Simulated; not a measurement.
Reaction (redistribution): `S[SiH2][CH2][GeH3]` + `C[SiH2]CCl` → `S[SiH2]CCl` + `C[SiH2][CH2][GeH3]`

Calculated with an electronic-structure code (gas phase, PBE0-D4/def2-TZVP geometries, no zero-point term in ΔE). CCSD(T)/CBS adds triple-zeta CCSD(T) − MP2 to the extrapolated MP2 energy (def2 sets, frozen cores). For Ge outer-core shells are correlated without core-valence functions, which leaves a few kJ/mol of doubt a bond. Scalar relativity is left out up to krypton. Each species was taken in one conformer, which may not be the lowest.

```tsv
level	ΔE (kJ/mol)
CCSD(T)/def2-TZVPP	2.5
CCSD/CBS(def2)	2.3
```

Question: What does CCSD(T)/CBS give? (Estimate.)

Answer: Computed: +2.5 kJ/mol. The listed levels differ from it by 0.0, -0.2 kJ/mol.

Largest T1 diagnostic among the species: 0.011.

CCSD(T)/CBS has its own doubt, a few kJ/mol and more with outer-core shells, so smaller differences from it don't rank the levels.

Wall-clock times of runs on species here: PBE0-D4/def2-TZVP vibrational analysis (3 runs), 95 s to 2.8 min each. They ran on 2 to 4 threads of various Arm Neoverse and Intel Xeon processors. Shared hosts; development build.
